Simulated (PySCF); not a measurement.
`[CH+](C)/C=C\C(F)(F)C(F)(F)F` (charge +1). The calculation used PBE0-D3(BJ)/def2-SVP geometry optimisation, gas phase (PySCF).

```
atom  x, y, z in Å
C1     2.7046    0.5480   -0.1756
C2     1.3248    0.1365   -0.1014
C3     0.8048   -0.7238    0.8851
C4    -0.5163   -1.0702    0.9582
C5    -1.6310   -0.6469    0.0309
F6    -2.5863   -1.5695    0.0606
F7    -1.2014   -0.4991   -1.2329
C8    -2.2301    0.7158    0.4986
F9    -2.4997    0.6427    1.7921
F10   -3.3107    0.9864   -0.1806
F11   -1.3165    1.6648    0.3002
H12    3.3621    0.1369    0.5987
H13    3.0822    0.3081   -1.1935
H14    2.7386    1.6589   -0.1857
H15    0.6400    0.5335   -0.8597
H16    1.4833   -1.1139    1.6501
H17   -0.8572   -1.6935    1.7941
```

(1) What is the longest distance between nuclei?

(2) Work out the bond lengths C1–C2, C1–H14, C3–H16, C5–F7, C8–F10, C8–F11 in pm.

(3) Where is the centre of mass (commonest isotopes), and what is the radius of gyration?

(4) How far apart are these pairs, which share no bond: C2···C8, C8···H13, C8···H14, C8···H17?

(5) What are the angles H12–C1–H13, C2–C1–H14, H13–C1–H14, C3–C2–H15, C4–C3–H16, C4–C5–F6, F9–C8–F10?

Answers

(1) F10···H12, 6.77 Å; the next longest distance is 6.51 Å.

(2) For C1–C2 the difference vector is (-1.3798, -0.4115, 0.0742) Å, of length 1.4418 Å. C1–C2 144.2; C1–H14 111.1; C3–H16 109.4; C5–F7 134.3; C8–F10 130.5; C8–F11 133.2 pm.

(3) Mass 173.039 u; centre at (-1.106, 0.061, 0.237) Å; Rg = √(Σ m r²/M) = 2.195 Å. As Ia + Ib + Ic = 2 Σ m r², the three principal moments sum to 1666.7 u·Å².

(4) C2···C8 3.651 Å (4 bonds apart); C8···H13 5.590 Å (6 bonds apart); C8···H14 5.103 Å (6 bonds apart); C8···H17 3.061 Å (3 bonds apart).

(5) From the scalar product of the two bond vectors; for H12–C1–H13 it is -0.4413 Å² over 1.0958 × 1.1119 Å², cos θ = -0.3622. H12–C1–H13 111.2°; C2–C1–H14 108.4°; H13–C1–H14 101.4°; C3–C2–H15 118.4°; C4–C3–H16 118.1°; C4–C5–F6 108.8°; F9–C8–F10 110.6°.

No frequency check.

Cost: about 9 min of CPU time on one thread; the machine was shared, so the figure is rough. This is the geometry optimisation.

One conformer stands for the species.
